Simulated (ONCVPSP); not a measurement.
Pseudopotential generation for thallium (Tl): ONCV, PBE, scalar-relativistic.

ONCVPSP 4.0.1 input, shortened (lines: element, Z, core and valence counts, functional; n l f; lmax; l rc ep ncon nbas qcut; lloc lpopt rc5 dvloc0; l nproj debl; icmod fcfact rcfact), PBE, scalar-relativistic:

```
  Tl 81.00   10    5        4      upf
    1    0    2.00
    2    0    2.00
    2    1    6.00
    3    0    2.00
    3    1    6.00
    3    2   10.00
    4    0    2.00
    4    1    6.00
    4    2   10.00
    4    3   14.00
    5    0    2.00
    5    1    6.00
    5    2   10.00
    6    0    2.00
    6    1    1.00
    3
    0    1.55    0.00    4    8    7.70
    1    1.70    0.00    4    9    7.40
    2    1.85    0.00    4    9    9.50
    3    1.75    0.10    4    7    6.00
    4    4    0.95    4.00
    0    3    2.60
    1    2    1.50
    2    3    2.00
    3    1    3.00
    0    0.00    0.00
```

All-electron outer shells of the reference configuration (PBE, scalar-relativistic, ld1.x):

```csv
shell,level (eV),outermost node (bohr),outermost maximum (bohr)
4d,-375.02,0.19,0.39
5s,-131.00,0.46,0.80
4f,-114.03,–,0.36
5p,-76.10,0.50,0.91
5d,-15.49,0.53,1.11
6s,-9.55,1.04,2.08
6p,-2.37,1.23,2.91
```

Calculated quality:

```json
{
 "Cutoffs needed": "25 Ha and 30 Ha (the cutoffs (Ha) at which the residual kinetic energy of the hardest occupied pseudo-wave falls to 1 and 0.1 mHa per electron)",
 "Ghost test": "no bound ghost flagged; GHOST(+) flagged for s at 444.9 eV",
 "Configuration tests": "1 of 4 tests not solved or not reliable"
}
```

Generation and tests took about 4.2 s on one core of a shared server CPU.
